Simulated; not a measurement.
Reactions of C$_{10}$H$_{14}$, SMILES `CCCCc1ccccc1`.

Isolated molecules relaxed with PBE0-D4/def2-TZVP; ΔE leaves out vibrations. CCSD(T)/CBS adds triple-zeta CCSD(T) − MP2 to the extrapolated MP2 energy (def2 sets, frozen cores). This one scheme is used for every species. Each species was taken in one conformer, which may not be the lowest.

Task: Order these by ΔE at CCSD(T)/CBS, lowest first. (An estimate is asked.)
A. `CCCCc1ccccc1` + `S=CS` → `CCSC=S` + `CCc1ccccc1`
B. `CCCCc1ccccc1` + H–F → `FCc1ccccc1` + `CCC`
C. `CCCCc1ccccc1` + `OBO` → `CCB(O)O` + `CCc1ccccc1`
D. `CCCCc1ccccc1` + H₂ → `CCc1ccccc1` + `CC`

Result: D (-0.61 eV), C (-0.39 eV), A (-0.02 eV), B (+0.56 eV).

Largest T1 diagnostic: 0.018, for `S=CS`.

Wall times of runs on species here: PBE0-D4/def2-TZVP vibrational analysis (7 runs), 0.15 s to 10 min each. They ran on 2 to 4 threads of Arm Neoverse V1 or Intel Xeon at 2.5 GHz (where recorded). Some shared hosts; development build.
